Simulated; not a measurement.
Br4+, 31 electrons, occupied as [Ar] 3d10 4s2 4p1. Calculated with a radial shooting solver on a logarithmic mesh with Libxc functionals: scalar-relativistic Kohn-Sham, PBEsol, spin-unpolarised, spherical densities, finite nucleus; Fermi nuclear charge, rms radius 4.1629 fm.

Radial electron density D(r) = 4 pi r^2 rho(r):

```
   r/bohr * D(r) (the largest magnitude, 51.4, reaches the edge; | marks zero)
 0.006078 |          *
 0.006908 |            *
 0.007914 |               *
 0.008995 |                  *
  0.01022 |                     *
  0.01171 |                         *
  0.01331 |                             *
  0.01513 |                                 *
  0.01733 |                                     *
   0.0197 |                                        *
  0.02239 |                                           *
  0.02565 |                                             *
  0.02916 |                                             *
  0.03314 |                                             *
  0.03796 |                                            *
  0.04315 |                                          *
  0.04904 |                                       *
  0.05618 |                                      *
  0.06386 |                                     *
  0.07258 |                                      *
  0.08315 |                                         *
   0.0945 |                                              *
   0.1083 |                                                  *
   0.1231 |                                                     *
   0.1399 |                                                      *
   0.1602 |                                                   *
   0.1821 |                                              *
    0.207 |                                       *
   0.2371 |                                 *
   0.2695 |                             *
   0.3063 |                             *
   0.3509 |                                *
   0.3989 |                                   *
   0.4533 |                                    *
   0.5194 |                                  *
   0.5903 |                             *
   0.6709 |                       *
   0.7686 |                *
   0.8736 |          *
   0.9929 |       *
    1.138 |    *
    1.293 |   *
    1.481 |  *
    1.684 | *
    1.913 | *
    2.192 |*
    2.491 |*
    2.832 *
    3.244 *
    3.687 *
    4.191 *
    4.801 *
```

D(r) has 3 maxima, at r = 0.0299, 0.134, 0.450 bohr, and minima at 0.0623, 0.285 bohr, inside which lie 2.07, 11.01 electrons.

The calculation behind this took 0.12 s of wall time on one thread of Arm Neoverse N1. The host was shared with other jobs.
